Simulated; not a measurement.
Input (B3LYP-D3(BJ)/def2-TZVP):

Input:
```yaml
crystal:
  periodic: [false, false, false]
  atoms:
    - {symbol: P, position_ang: [1.11712860, -0.68390543, 0.41661764]}
    - {symbol: P, position_ang: [-0.63214658, 0.02009929, -0.56478888]}
    - {symbol: H, position_ang: [1.91786840, 0.29349560, -0.18634685]}
    - {symbol: H, position_ang: [-0.87023195, 1.14569917, 0.22612263]}
    - {symbol: H, position_ang: [-1.52304671, -0.76975494, 0.15721774]}
basis:
  gaussian:
    orbitals: def2-TZVP
hamiltonian:
  xc: b3lyp
  dispersion: d3bj
magnetization: {spin_polarized: true, initial_magnetization: 1}
relax: {f_tol: 0.002, max_steps: 150}
```

Output:

```
Functional definition: B3LYP
integrals: 0.02 GiB planned
696 factors; their error is unknown
mean field: 0.32 GiB planned
mean field evaluation 1: about -18626.2106 eV, gradient 1.0e1 eV
mean field evaluation 2: about -18626.5836 eV, gradient 8.4e0 eV
mean field evaluation 4: about -18626.9661 eV, gradient 4.1e-1 eV
mean field evaluation 8: about -18626.9794 eV, gradient 8.7e-2 eV
mean field evaluation 16: about -18626.9795 eV, gradient 1.9e-4 eV
mean field -18626.97950332 eV, -684.5288709268 hartree, gradient 5.2e-5 eV, S^2 0.755488; 0 other end points of the search recorded, 0 dependent functions left out
the calculation of the forces begins
reference -18626.97972517 eV, -684.5288790796 hartree; 17, 16 occupied and 75, 76 virtual orbitals, 696 factors
relax step   1: F+E_penalty+E_count = -18627.17240461 eV  Δ(F+E_penalty+E_count) = +0.000e0 eV  max|allowed force component| = 7.195e-1 eV/Å  Δτ_max = 0.0000 Å  (29 SCF iters, accepted)
these checks for a lower state are left out or cut short: starts, cluster_reference, orbital_swaps, neighbouring_geometries, increment
integrals: 0.02 GiB planned
696 factors; their error is unknown
mean field: 0.31 GiB planned
mean field -18627.03806545 eV, -684.5310230456 hartree, gradient 9.0e-6 eV, S^2 0.755604; 0 other end points of the search recorded, 0 dependent functions left out
the calculation of the forces begins
reference -18627.03828942 eV, -684.5310312763 hartree; 17, 16 occupied and 75, 76 virtual orbitals, 696 factors
relax step   2: F+E_penalty+E_count = -18627.22835865 eV  Δ(F+E_penalty+E_count) = -5.595e-2 eV  max|allowed force component| = 3.121e-1 eV/Å  Δτ_max = 0.0771 Å  (33 SCF iters, accepted)
these checks for a lower state are left out or cut short: starts, cluster_reference, orbital_swaps, neighbouring_geometries, increment
integrals: 0.02 GiB planned
696 factors; their error is unknown
mean field: 0.31 GiB planned
mean field evaluation 32: about -18627.0477 eV, gradient 1.6e-5 eV
mean field -18627.04770711 eV, -684.5313773699 hartree, gradient 1.6e-5 eV, S^2 0.755532; 0 other end points of the search recorded, 0 dependent functions left out
the calculation of the forces begins
reference -18627.04793083 eV, -684.5313855914 hartree; 17, 16 occupied and 75, 76 virtual orbitals, 696 factors
relax step   3: F+E_penalty+E_count = -18627.23865188 eV  Δ(F+E_penalty+E_count) = -1.029e-2 eV  max|allowed force component| = 2.070e-1 eV/Å  Δτ_max = 0.0821 Å  (32 SCF iters, accepted)
these checks for a lower state are left out or cut short: starts, cluster_reference, orbital_swaps, neighbouring_geometries, increment
integrals: 0.02 GiB planned
696 factors; their error is unknown
mean field: 0.31 GiB planned
mean field -18627.05075274 eV, -684.5314892946 hartree, gradient 1.7e-5 eV, S^2 0.755504; 0 other end points of the search recorded, 0 dependent functions left out
the calculation of the forces begins
reference -18627.05097623 eV, -684.5314975080 hartree; 17, 16 occupied and 75, 76 virtual orbitals, 696 factors
relax step   4: F+E_penalty+E_count = -18627.24169336 eV  Δ(F+E_penalty+E_count) = -3.041e-3 eV  max|allowed force component| = 5.540e-2 eV/Å  Δτ_max = 0.0145 Å  (32 SCF iters, accepted)
these checks for a lower state are left out or cut short: starts, cluster_reference, orbital_swaps, neighbouring_geometries, increment
integrals: 0.02 GiB planned
696 factors; their error is unknown
mean field: 0.31 GiB planned
mean field -18627.05111059 eV, -684.5315024456 hartree, gradient 1.7e-5 eV, S^2 0.755493; 0 other end points of the search recorded, 0 dependent functions left out
the calculation of the forces begins
reference -18627.05133397 eV, -684.5315106544 hartree; 17, 16 occupied and 75, 76 virtual orbitals, 696 factors
relax step   5: F+E_penalty+E_count = -18627.24207978 eV  Δ(F+E_penalty+E_count) = -3.864e-4 eV  max|allowed force component| = 3.161e-2 eV/Å  Δτ_max = 0.0081 Å  (32 SCF iters, accepted)
these checks for a lower state are left out or cut short: starts, cluster_reference, orbital_swaps, neighbouring_geometries, increment
integrals: 0.02 GiB planned
696 factors; their error is unknown
mean field: 0.31 GiB planned
mean field -18627.05148993 eV, -684.5315163859 hartree, gradient 2.0e-5 eV, S^2 0.755491; 0 other end points of the search recorded, 0 dependent functions left out
the calculation of the forces begins
reference -18627.05171302 eV, -684.5315245845 hartree; 17, 16 occupied and 75, 76 virtual orbitals, 696 factors
relax step   6: F+E_penalty+E_count = -18627.24250577 eV  Δ(F+E_penalty+E_count) = -4.260e-4 eV  max|allowed force component| = 1.981e-2 eV/Å  Δτ_max = 0.0215 Å  (31 SCF iters, accepted)
these checks for a lower state are left out or cut short: starts, cluster_reference, orbital_swaps, neighbouring_geometries, increment
integrals: 0.02 GiB planned
696 factors; their error is unknown
mean field: 0.31 GiB planned
mean field -18627.05153612 eV, -684.5315180834 hartree, gradient 8.8e-5 eV, S^2 0.755497; 0 other end points of the search recorded, 0 dependent functions left out
the calculation of the forces begins
reference -18627.05175921 eV, -684.5315262817 hartree; 17, 16 occupied and 75, 76 virtual orbitals, 696 factors
relax step   7: F+E_penalty+E_count = -18627.24253301 eV  Δ(F+E_penalty+E_count) = -2.723e-5 eV  max|allowed force component| = 6.731e-3 eV/Å  Δτ_max = 0.0019 Å  (24 SCF iters, accepted)
these checks for a lower state are left out or cut short: starts, cluster_reference, orbital_swaps, neighbouring_geometries, increment
integrals: 0.02 GiB planned
696 factors; their error is unknown
mean field: 0.31 GiB planned
mean field -18627.05153892 eV, -684.5315181864 hartree, gradient 3.5e-5 eV, S^2 0.755500; 0 other end points of the search recorded, 0 dependent functions left out
the calculation of the forces begins
reference -18627.05176200 eV, -684.5315263842 hartree; 17, 16 occupied and 75, 76 virtual orbitals, 696 factors
relax step   8: F+E_penalty+E_count = -18627.24253725 eV  Δ(F+E_penalty+E_count) = -4.242e-6 eV  max|allowed force component| = 1.172e-3 eV/Å  Δτ_max = 0.0007 Å  (24 SCF iters, accepted)
integrals: 0.02 GiB planned
696 factors; their error is unknown
mean field: 0.31 GiB planned
mean field evaluation 64: about -18626.3810 eV, gradient 9.5e0 eV
mean field -18627.05153892 eV, -684.5315181864 hartree, gradient 3.5e-5 eV, S^2 0.755500; 1 other end points of the search recorded, 0 dependent functions left out
the calculation of the forces begins
reference -18627.05176200 eV, -684.5315263842 hartree; 17, 16 occupied and 75, 76 virtual orbitals, 696 factors
Total energy: -18627.24276032 eV, -684.5385454432 hartree
Atom 0 at     1.175355    -0.771663     0.328961 Å, force    -0.000511     0.000223    -0.000525 eV/Å
Atom 1 at    -0.671656    -0.013543    -0.569754 Å, force     0.000261    -0.000624     0.001172 eV/Å
Atom 2 at     1.909017     0.373983    -0.090692 Å, force     0.000064    -0.000030     0.000084 eV/Å
Atom 3 at    -0.830220     1.189609     0.164998 Å, force     0.000063     0.000604    -0.000252 eV/Å
Atom 4 at    -1.572924    -0.772752     0.215309 Å, force     0.000123    -0.000173    -0.000478 eV/Å
Dipole moment:    -0.085195     0.138724     0.060164 e Å
```

It need not be the lowest isomer of its formula.
